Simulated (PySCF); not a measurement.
CH₉FOSi₃.
Bonds: F1–C2, C2–Si3, Si3–O4, O4–Si5, Si5–Si6. Hydrogens: H7, H8 on C2; H9, H10 on Si3; H11, H12 on Si5; H13, H14, H15 on Si6.

The same species was optimised twice, with GFN2-xTB and with PBE0-D3(BJ)/def2-SVP (PySCF), and the same property calculations (PySCF, gas phase) were run on both structures.

```
        coordinate  GFN2-xTB  PBE0-D3(BJ)/def2-SVP  change
        Si3–O4 (Å)     1.607                 1.656  +0.049
       Si5–Si6 (Å)     2.303                 2.349  +0.046
        O4–Si5 (Å)     1.644                 1.672  +0.028
        C2–Si3 (Å)     1.917                 1.894  -0.023
         F1–C2 (Å)     1.385                 1.388  +0.003
    Si3–O4–Si5 (°)     154.3                 138.4   -15.9
    O4–Si5–Si6 (°)     108.8                 110.9    +2.1
     F1–C2–Si3 (°)     109.8                 107.9    -1.9
     C2–Si3–O4 (°)     108.7                 107.7    -1.0
  F1–C2–Si3–O4 (°)       -56                   -55      +1
 C2–Si3–O4–Si5 (°)        29                    53     +24
Si3–O4–Si5–Si6 (°)        67                    41     -26
```

Rotational constants: A = 2537, B = 990.8, C = 846.7 MHz (GFN2-xTB) against A = 2366, B = 1133, C = 954.7 MHz (PBE0-D3(BJ)/def2-SVP). Point groups within 0.08 Å: C1 and C1.

On the GFN2-xTB structure: HOMO (eV) -8.11 [PBE0/pcSseg-1]; LUMO (eV) -0.50 [PBE0/pcSseg-1]; dipole (D) 1.30 [PBE0/pcSseg-1]; GIAO shielding of F1 (ppm) 477.7 [PBE0/pcSseg-1]; GIAO shielding of C2 (ppm) 106.2 [PBE0/pcSseg-1]; GIAO shielding of Si3 (ppm) 379.7 [PBE0/pcSseg-1]; GIAO shielding of O4 (ppm) 337.5 [PBE0/pcSseg-1]; GIAO shielding of Si5 (ppm) 371.0 [PBE0/pcSseg-1]; GIAO shielding of Si6 (ppm) 471.1 [PBE0/pcSseg-1].

Q: What do these properties become on the PBE0-D3(BJ)/def2-SVP structure?

A: 
| property | level | on GFN2-xTB | on PBE0-D3(BJ)/def2-SVP | change |
| --- | --- | --- | --- | --- |
| HOMO (eV) | PBE0/pcSseg-1 | -8.11 | -7.91 | +0.20 |
| LUMO (eV) | PBE0/pcSseg-1 | -0.50 | -0.37 | +0.13 |
| dipole (D) | PBE0/pcSseg-1 | 1.30 | 1.65 | +0.35 |
| energy, GFN2-xTB geometry as zero (kcal/mol) | PBE0/pcSseg-1 | 0.0 | -4.8 | -4.8 |
| GIAO shielding of F1 (ppm) | PBE0/pcSseg-1 | 477.7 | 474.1 | -3.6 |
| GIAO shielding of C2 (ppm) | PBE0/pcSseg-1 | 106.2 | 105.7 | -0.5 |
| GIAO shielding of Si3 (ppm) | PBE0/pcSseg-1 | 379.7 | 373.1 | -6.6 |
| GIAO shielding of O4 (ppm) | PBE0/pcSseg-1 | 337.5 | 331.1 | -6.4 |
| GIAO shielding of Si5 (ppm) | PBE0/pcSseg-1 | 371.0 | 368.6 | -2.4 |
| GIAO shielding of Si6 (ppm) | PBE0/pcSseg-1 | 471.1 | 460.1 | -11.0 |

The heavy atoms differ by 0.233 Å rms after alignment. Among bonds between heavy atoms Si3–O4 changes most (+0.049 Å). Changes are differences of the printed values. Neither structure is proved a minimum here.

Conformer computed: `[F:1][CH2:2][SiH2:3][O:4][SiH2:5][SiH3:6]`: F1–C2–Si3–O4 -55°, C2–Si3–O4–Si5 53°, Si3–O4–Si5–Si6 41°.

Wall times with 15 atoms in the input: PBE0/pcSseg-1 NMR shielding (2 runs), 15 to 16 s each; PBE0-D3(BJ)/def2-SVP geometry optimisation, 2.4 min. They ran on one thread (processor not recorded). This isn't a like-for-like benchmark.
